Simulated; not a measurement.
Spin states of CuF, started from a rough parent molecule geometry. Each multiplicity (1, 3) was relaxed separately from this start (or a copy with other small noise):

```xyz
2

Cu    -0.4766    -0.3742    -0.6285
F      0.4766     0.3742     0.6285
```

Charge 0. Energies are electronic, without zero-point terms. Runs at multiplicity 5 are not shown (unconverged, doubtful or too high), so this orders the listed states alone. The multiplicity alone is fixed; the spatial state is the one that the search reached.

Task: Which multiplicity is lowest with PBE0/def2-TZVP (unrestricted), and by how much?

Result: Singlet < triplet. The singlet lies lowest; the triplet follows 40.3 kcal/mol above it.

```
state    ΔE (kcal/mol)  <S²>  point group     bonding  Hessian
-------  -------------  ----  -----------  ----------  -------
singlet            0.0  0.00          C∞v  same bonds  minimum
triplet           40.3  2.00          C∞v  same bonds  minimum
```

- singlet: Distances (Å): Cu1–F2 1.765.
- triplet: Bond lengths (Å): Cu1–F2 1.747.
